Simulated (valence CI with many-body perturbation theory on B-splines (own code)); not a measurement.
**Questions on Bk33+**

Computed by relativistic CI+MBPT: four valence electrons over a frozen Dirac-Fock core [Kr] 4d10 4f14, a basis of 9 s, 9 p, 8 d, 6 f, 3 g, 1 h functions for each j, with the one-electron correlation potential Σ1 (screened to all orders), the two-electron term Σ2, the three-electron term Σ3, Breit, model QED; selected single and double excitations, second order for the rest (own B-spline code, finite nucleus).

The last digits are not significant, and no measured levels were compared; by estimate large intervals hold to a few tenths of a per cent, small ones and those within an open d or f shell to about a per cent. The list stops below the first excitations out of the core.

Levels are named by their leading jj configuration (3d3/2^4 stands for four electrons in 3d with j = 3/2), which in mixed levels can hold well under half, so a name can repeat and another be missing.

Rates and lifetimes use the calculated energies. Strong lines usually hold to 10 to 20 %, long lifetimes can be off by a factor of two.

(1) What is the ground level?

(2) Among levels below 1732300 cm⁻¹, which E1 lines absorb most strongly from the ground level?

(3) What is the ionisation energy?

(4) How well does LS coupling describe the low levels?

(5) Where does the other parity begin?

(6) Name the longest-lived excited levels whose lifetime is computed, and their main decay.

Answers

(1) (5s^2 5p1/2^2) J=0, composition 69 % 5s2.5p2 3P + 31 % 5s2.5p2 1S.

(2) to (5s 5p1/2^2 5p3/2) J=1 at 6.749 nm, f = 1.04.

(3) 1199.6 eV; NIST lists 1200 ± 60 eV (theoretical).

(4) Among the lowest 7 levels the leading LS term, summed over configurations, holds 64 % on average. For single configurations the figures are 64 % in LS and 99 % in jj coupling. Terms mix most in the J = 1 level at 1481600 cm⁻¹, where the leading one holds 34 %.

(5) At (5s 5p1/2^2 5p3/2) J=2, 1405500 cm⁻¹.

(6) (5s^2 5p1/2 5p3/2) J=2 at 807250 cm⁻¹ lives 1.20 μs, mostly by E2 to (5s^2 5p1/2^2) J=0; (5s^2 5p1/2 5p3/2) J=1 at 784240 cm⁻¹ lives 179 ns, mostly by M1 to (5s^2 5p1/2^2) J=0.

Cost: the calculation behind this took 2.1 min (wall time) on one thread of Arm Neoverse N1. The host was shared with other jobs.
